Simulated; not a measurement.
Reactions of CH4BrFSn, SMILES `[CH3][SnH]([F])[Br]`.

Calculated with an electronic-structure code (gas phase, PBE0-D4/def2-TZVP geometries, no zero-point term in ΔE). CBS: MP2 limit from def2 TZ/QZ plus the TZ coupled-cluster correction, frozen cores. This one scheme is used for every species. Triplets are unrestricted, without spin–orbit coupling. Elements past krypton have def2 core potentials. For Br, Sn, Zr outer-core shells are correlated without core-valence functions, which leaves a few kJ/mol of doubt a bond. Scalar relativity is left out up to krypton. Each species was taken in one conformer, which may not be the lowest.

Problem. Order these by ΔE at CCSD(T)/CBS, lowest first. (Best estimate.)
A. `[CH3][SnH]([F])[Br]` + `[OH][Zr]([F])([F])[SH]` → `[CH3][SnH]([F])[SH]` + `[OH][Zr]([F])([F])[Br]`
B. `[CH3][SnH]([F])[Br]` + `NN` → `CNN` + `[F][SnH2][Br]`
C. `[CH3][SnH]([F])[Br]` + `C[O][Sn]([OH])([F])[F]` → `[CH3][SnH]([OH])[Br]` + `C[O][Sn]([F])([F])[F]`
D. `[CH3][SnH]([F])[Br]` → `[CH3][Sn][Br]` + H–F
E. `[CH3][SnH]([F])[Br]` + `N[SiH2]CF` → `[CH3][SnH2][F]` + `N[SiH](Br)CF`
F. `[CH3][SnH]([F])[Br]` + H₂S → `[CH3][SnH]([F])[SH]` + HBr
G. `[CH3][SnH]([F])[Br]` → `[F][Sn][Br]` + CH₄
H. `[CH3][SnH]([F])[Br]` → `[CH2]` (triplet) + `[F][SnH2][Br]`

Solution. G (-11.8 kcal/mol), A (-6.8 kcal/mol), E (+1.5 kcal/mol), C (+3.4 kcal/mol), F (+10.8 kcal/mol), B (+16.8 kcal/mol), D (+20.0 kcal/mol), H (+115.4 kcal/mol).

Largest T1 diagnostic: 0.017, for `[OH][Zr]([F])([F])[SH]`.

Wall times of runs on species here (2 to 10 atoms): PBE0-D4/def2-TZVP relaxation (20 runs), 0.6 s to 1.7 min each on 2 to 4 threads, plus one NVIDIA H100 GPU for one of the runs; PBE0-D4/def2-TZVP vibrational analysis (19 runs), 1.2 s to 2.5 min each on 2 to 4 threads, plus one NVIDIA H100 GPU for one of the runs. They ran on various AMD EPYC, Arm Neoverse and Intel Xeon processors (where recorded). Some hosts and some GPUs were shared with other jobs. The program was a development build.
